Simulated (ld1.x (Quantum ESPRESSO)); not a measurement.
**Sr TM: all-electron and pseudo phase curves**

* Element: Sr (Z = 38)
* Generator: ld1.x (Quantum ESPRESSO) 7.5
* Type: norm-conserving Troullier–Martins (Kleinman–Bylander form)
* Functional: PBE
* Relativity: scalar-relativistic
* Frozen core: [Kr]
* Valence charge: 2
* Reference configuration: 4d0 5s2 5p0
* Partial waves: 5s (bound): rc 3.45 bohr; 5p (bound, empty): rc 3.55 bohr; 4d (bound, empty): rc 3.85 bohr
* Local potential: all-electron potential smoothed inside 3.50 bohr (lloc = -1)
* Core correction: Bessel-smoothed model core inside 2.30 bohr

The phase is arctan(r·u′/u) with u = r·R(r), unwrapped; energies in Ry, scanned from -2 to 5 Ry. A pole is an energy at which the radial function vanishes at the test radius. The pseudo phase is shifted by a multiple of π to meet the all-electron one at the reference energy, and phase errors are pseudo minus all-electron; the curves can meet again beyond the range given. Levels narrower than the energy grid can be missing from the lists of poles.

```
channel  radius (bohr)  reference energy (Ry)  poles, all-electron     poles, pseudo  unbroken range about the reference energy with phases within 0.05 rad  phase error 1 Ry above the reference energy (rad)
      s           4.18                  -0.26           0.45, 3.76  0.39, 1.29, 4.07                                                              below 0.6                                             -0.116
      p           4.18                  -0.09    -1.66, 1.04, 4.49        0.71, 2.35                                                            -1.6 to 0.2                                             -0.174
      d           4.18                  -0.09           0.12, 2.25        0.13, 2.71                                                              below 0.6                                             +0.362
```

Phases in the d channel:

```json
{"E (Ry)": "-2.00", "all-electron": "1.398", "pseudo": "1.399"}
{"E (Ry)": "-1.76", "all-electron": "1.386", "pseudo": "1.387"}
{"E (Ry)": "-1.52", "all-electron": "1.371", "pseudo": "1.372"}
{"E (Ry)": "-1.28", "all-electron": "1.352", "pseudo": "1.352"}
{"E (Ry)": "-1.04", "all-electron": "1.325", "pseudo": "1.325"}
{"E (Ry)": "-0.80", "all-electron": "1.283", "pseudo": "1.284"}
{"E (Ry)": "-0.56", "all-electron": "1.207", "pseudo": "1.209"}
{"E (Ry)": "-0.32", "all-electron": "0.986", "pseudo": "0.990"}
{"E (Ry)": "-0.08", "all-electron": "-0.839", "pseudo": "-0.839"}
{"E (Ry)": "0.16", "all-electron": "-1.612", "pseudo": "-1.604"}
{"E (Ry)": "0.40", "all-electron": "-1.801", "pseudo": "-1.780"}
{"E (Ry)": "0.64", "all-electron": "-2.013", "pseudo": "-1.947"}
{"E (Ry)": "0.88", "all-electron": "-2.592", "pseudo": "-2.288"}
{"E (Ry)": "1.12", "all-electron": "-3.897", "pseudo": "-3.300"}
{"E (Ry)": "1.36", "all-electron": "-4.382", "pseudo": "-4.161"}
{"E (Ry)": "1.60", "all-electron": "-4.544", "pseudo": "-4.432"}
{"E (Ry)": "1.84", "all-electron": "-4.627", "pseudo": "-4.549"}
{"E (Ry)": "2.08", "all-electron": "-4.681", "pseudo": "-4.615"}
{"E (Ry)": "2.32", "all-electron": "-4.723", "pseudo": "-4.660"}
{"E (Ry)": "2.56", "all-electron": "-4.761", "pseudo": "-4.694"}
{"E (Ry)": "2.80", "all-electron": "-4.801", "pseudo": "-4.723"}
{"E (Ry)": "3.04", "all-electron": "-4.850", "pseudo": "-4.749"}
{"E (Ry)": "3.28", "all-electron": "-4.924", "pseudo": "-4.775"}
{"E (Ry)": "3.52", "all-electron": "-5.071", "pseudo": "-4.804"}
{"E (Ry)": "3.76", "all-electron": "-5.556", "pseudo": "-4.838"}
{"E (Ry)": "4.00", "all-electron": "-6.996", "pseudo": "-4.886"}
{"E (Ry)": "4.24", "all-electron": "-7.505", "pseudo": "-4.961"}
{"E (Ry)": "4.48", "all-electron": "-7.655", "pseudo": "-5.111"}
{"E (Ry)": "4.72", "all-electron": "-7.725", "pseudo": "-5.557"}
{"E (Ry)": "4.96", "all-electron": "-7.768", "pseudo": "-6.827"}
```

The run behind this needed 1.6 s of wall time on one thread (processor not recorded).
